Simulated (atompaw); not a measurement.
Pseudopotential generation for phosphorus (P): PAW (atompaw), PBE, scalar-relativistic.

atompaw 4.2.0.5 was run on this input:

```
P 15
GGA-PBE scalarrelativistic loggrid 1500 logderivrange -3 5 201
3 3 0 0 0 0
3 0 1
3 1 4
0 0 0
c
c
v
c
v
1
2.15 1.60 1.75 1.60
y
3.3
n
y
1.85
n
bloechl besselshape
bessel
PWSCFOUT
UPFDX 0.0125d0 UPFXMIN -7.d0 UPFZMESH 15.d0
END
```

Command:

```bash
atompaw < P.input > P.log
```

The program printed (summary file):

```
Completed calculations for P (AE)

 Exchange-correlation type: GGA, Perdew-Burke-Ernzerhof

 Radial integration grid is logarithmic
 r0 =   5.3031253E-04 h =   7.9546880E-03   n =      1500 rmax =   8.0000000E+01

 Scalar relativistic calculation

 AEatom converged in  28 iterations
   nz     =  15.00
   delta  =       9.514492247712E-17

 All Electron Orbital energies:
  n  l      occupancy      energy
  1  0      2.0000000E+00 -1.5329987E+02
  2  0      2.0000000E+00 -1.2900999E+01
  3  0      1.0000000E+00 -1.0785644E+00
  2  1      6.0000000E+00 -9.2621080E+00
  3  1      4.0000000E+00 -4.4625105E-01

 Total energy
   Total                    :     -683.17708207536816

 ---
 Completed calculations for P (SC)

 Exchange-correlation type: GGA, Perdew-Burke-Ernzerhof

 Radial integration grid is logarithmic
 r0 =   5.3031253E-04 h =   7.9546880E-03   n =      1500 rmax =   8.0000000E+01

 Scalar relativistic calculation

 SCatom converged in   1 iterations
   nz     =  15.00
   delta  =       9.366879849631E-17

 Valence Electron Orbital energies:
  n  l      occupancy      energy
   3  0      1.0000000E+00 -1.0785644E+00
   3  1      4.0000000E+00 -4.4625105E-01

 Total energy
   Total                    :     -683.17708207447663
   Valence                  :      -54.51967535900680

 PAW parameters:
       lmax =            1
         rc =    2.1605428093420294
        irc =         1046
   rc_shape =    1.6095458087946815
    rc_vloc =    1.7567775706067623
    rc_core =    1.6095458087946815
   Vloc: truncated form - Vps(r)=A.sin(qr)/r for r<rc
   Projector type: Bloechl + Gram-Schmidt ortho.
   Bessel compensation charge shape zeroed at   1.6095E+00

 Number of basis functions     4
 No.   n  nodes  l      Energy         Cp coeff         Occ
  1    3    2    0   -0.1078564E+01 -0.3316476E+01  0.1000000E+01
  2  999    3    0    0.3300000E+01 -0.6656251E+01  0.0000000E+00
  3    3    1    1   -0.4462510E+00 -0.7545019E+00  0.4000000E+01
  4  999    2    1    0.1850000E+01 -0.1246141E+01  0.0000000E+00

 Eigenvalues of overlap operator (in the basis of projectors):
    1        2.36011981E-02
    2        2.99401925E-01
    3        1.23881484E+00
    4        3.60582780E+00

 Orbital leakage outside PAW augmentation regions
   orb  is_core?  %out_of_sphere
   1 0    T          -0.00
   2 0    T           0.00
   3 0    F          30.13
   2 1    T           0.01
   3 1    F          49.52

 Summary of PAW energies
   Total valence energy     :    -54.51968587574217
   Smooth energy            :     18.60823228569072
   One center               :    -73.12791816143289
   Smooth kinetic           :      5.27731480383227
   Vloc energy              :      2.07446672033707
   Smooth exch-corr         :     -3.31656889648438
   One-center xc            :    -42.56983679082941

  Detected negative values for pseudo core + nhat
    which may cause trouble
  Please try reducing rc_core and or adjusting compensation charge shape
```

The run took about 0.74 s on one core of a shared server CPU.
